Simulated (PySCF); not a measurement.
Lowest empty level (eV) of eight silicon and germanium compounds: PBE beside M06-2X, computed with PySCF for isolated molecules in the bases named; differences from unrounded values. The eight are the first of their class met in an unordered collection, after screening for sound electronic states; none was chosen by its value. Each molecule has one DFT geometry for both levels.

```json
[
 {"molecule": "Si(CF3)(OH)3 (CH₃F₃O₃Si), SMILES O[Si](C(F)(F)F)(O)O", "basis": "def2-TZVP", "M06-2X": "0.88", "PBE": "-0.61", "difference": "-1.48"},
 {"molecule": "CH₉NSi₄, SMILES [SiH3][Si@H]1[SiH2]C=N[SiH2]1", "basis": "def2-TZVP", "M06-2X": "-0.39", "PBE": "-2.51", "difference": "-2.12"},
 {"molecule": "C2H9FOSi2, SMILES F[SiH2]C[C@H](O)[SiH3]", "basis": "def2-TZVP", "M06-2X": "0.55", "PBE": "-1.04", "difference": "-1.58"},
 {"molecule": "FH7N2Si2, SMILES N([SiH2]N)[SiH2]F", "basis": "def2-TZVP", "M06-2X": "0.94", "PBE": "-0.52", "difference": "-1.47"},
 {"molecule": "ClFH₃NOSi, SMILES N[Si@@](O)(F)Cl", "basis": "def2-TZVP", "M06-2X": "0.95", "PBE": "-0.56", "difference": "-1.51"},
 {"molecule": "C₂H₇FOSi₂, SMILES C[Si@H](F)C(=O)[SiH3]", "basis": "def2-TZVP", "M06-2X": "-1.03", "PBE": "-3.19", "difference": "-2.16"},
 {"molecule": "C3H6O2Si, SMILES C=C1OC([SiH3])O1", "basis": "def2-TZVP", "M06-2X": "0.97", "PBE": "-0.73", "difference": "-1.70"},
 {"molecule": "C₄H₁₃NSi, SMILES CC(C)N(C)[SiH3]", "basis": "def2-TZVP", "M06-2X": "1.27", "PBE": "-0.26", "difference": "-1.54"}
]
```

PBE lies below M06-2X in 8 and above it in 0 of the eight; the mean signed difference is -1.70 and the largest -2.16 eV.
